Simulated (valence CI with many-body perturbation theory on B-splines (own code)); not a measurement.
**Sensitivity of CI+MBPT for Ra55+**

Computed by valence CI with perturbative core correlation (CI+MBPT): five valence electrons over a frozen Dirac-Fock core [Ar] 3d10, radial functions for each j: 6 s, 6 p, 5 d, 3 f, 1 g, with the one-electron correlation potential Σ1 (screened to all orders), the two-electron term Σ2, the three-electron term Σ3, Breit, model QED; selected single and double excitations, second order for the rest, scaled by the run's own slope (own B-spline code, finite nucleus).

No measured spectrum was set against this ion. As an estimate, large intervals hold to a few tenths of a per cent, small ones and those within an open d or f shell to about a per cent. Among the levels kept, up to 390 cm⁻¹ of a level comes from second order outside the variational space, and about a tenth of that is noise between levels of different J, which matters for small intervals.

The reference run has the lowest level (4s^2 4p1/2^2 4p3/2) J=3/2 and an ionisation energy of 3369.50 eV. Its largest variational space holds 9999 state functions.

Levels are named by their leading jj configuration (3d3/2^4 stands for four electrons in 3d with j = 3/2), which in mixed levels can hold well under half, so a name can repeat and another be missing. Letters in brackets count levels of one name in rising energy.

Changed runs:
A. scale of Σ2 1 → 1.2
B. QED terms on → off
C. shift of the energy in Σ1 (hartree) 0 → 20
D. correlating orbitals by l 3 3 3 2 1 → 2 2 1 1 0; natural orbitals for correlation on → off (bad on purpose)

Excitation energies of the reference run in cm⁻¹, and shifts in cm⁻¹:

| Level | Reference | A | B | C | D |
| --- | --- | --- | --- | --- | --- |
| (4s^2 4p1/2^2 4d3/2) J=3/2 | 1654170 | -419 | +4685 | -191 | +669 |
| (4s^2 4p1/2 4p3/2^2) J=3/2 | 1892720 | +641 | -1389 | +258 | -553 |
| (4s^2 4p1/2 4p3/2^2) J=5/2 | 1948280 | +504 | -1374 | +259 | +5.5 |
| (4s^2 4p1/2 4p3/2^2) J=1/2 | 2019870 | +323 | -1373 | +260 | +361 |
| (4s^2 4p1/2^2 4d5/2) J=5/2 | 2134350 | -1111 | +3762 | -2.5 | +838 |
| (4s 4p1/2^2 4p3/2^2) J=5/2 | 2997660 | +422 | +18164 | +96 | -587 |
| (4s 4p1/2^2 4p3/2^2) J=1/2 | 3155400 | -181 | +17911 | +100 | +131 |
| (4s 4p1/2^2 4p3/2^2) J=3/2 | 3171310 | -633 | +17259 | +98 | +34 |
| (4s^2 4p1/2 4p3/2 4d3/2) J=5/2 [a] | 3536290 | +268 | +3298 | +66 | -21 |
| (4s^2 4p1/2 4p3/2 4d3/2) J=3/2 [a] | 3544260 | +115 | +3506 | +67 | -172 |
| (4s^2 4p1/2 4p3/2 4d3/2) J=1/2 [a] | 3544950 | +192 | +3318 | +67 | -274 |
| (4s^2 4p1/2 4p3/2 4d3/2) J=7/2 | 3594380 | +174 | +3259 | +69 | +935 |
| Ionisation energy (eV) | 3369.50 | +0.08 | +0.38 | +0.25 | -0.30 |

Time and hardware: 5 timed runs behind this took 24 to 33 s of wall time each (median 32 s), on one thread of Arm Neoverse V2. The hosts were shared with other jobs.
